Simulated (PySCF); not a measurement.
Compounds:
1. SMILES C=CCCC(=O)O[SiH3], C5H10O2Si
2. `C=C[C@]1(O)C[Si@@H](O)C1`, C5H10O2Si
3. `C=CC1(C=O)COC1`, C6H8O2
4. SMILES COCc1ccoc1, C6H8O2
5. SMILES CC(=O)O[Si]1(C#N)[SiH2]C[SiH2]1, C4H9NO2Si3
6. SMILES C=C/C=C/C(=C)CC(F)(F)F, C8H9F3

- PBE0/pcSseg-1 with gauge-including orbitals
- GFN2-xTB geometry
- program: PySCF
- non-relativistic Hamiltonian, a single conformation, no solvent model, one averaged value for each set of equivalent atoms

Scale: ¹H (σref 31.72) and ¹³C (σref 186.93) against TMS (reference shieldings calculated alike). Shifts are as computed. Against solution values, carbons near 30 ppm lie about +3 ppm off and those near 130 ppm about +5 ppm. Of 1211 compounds with measured shifts, 218 miss one by over three times the rms of a fit or turn the order of signals round; such compounds aren't used in these exercises. OH and NH positions are gas-phase values without hydrogen bonding to other molecules.

Question: Which show a ¹H signal above 9 ppm from a carbon-bound hydrogen?

Answer: 3 (9.54: hydrogen on an aldehyde carbonyl carbon).

Question: Which show a ¹³C signal below 10 ppm?

Answer: 5 (-12.1: sp3 CH2 bonded to 2 Si).

Question: Which show a ¹³C signal above 185 ppm?

Answer: 3 (200.4: aldehyde carbonyl carbon).

Question: Which give exactly 8 ¹³C signals?

Answer: 6 (δ 145.7, 144.6, 140.9, 140.6, 134.9, 131.6, 127.4, 40.9).

Time and hardware: 6 timed runs behind this (PBE0/pcSseg-1 NMR shielding; inputs of 16 to 20 atoms) took 36 s to 2 min of wall time each (median 49 s), on one thread of various Arm Neoverse and Intel Xeon processors (where recorded). Some hosts were shared with other jobs, which can slow a run.
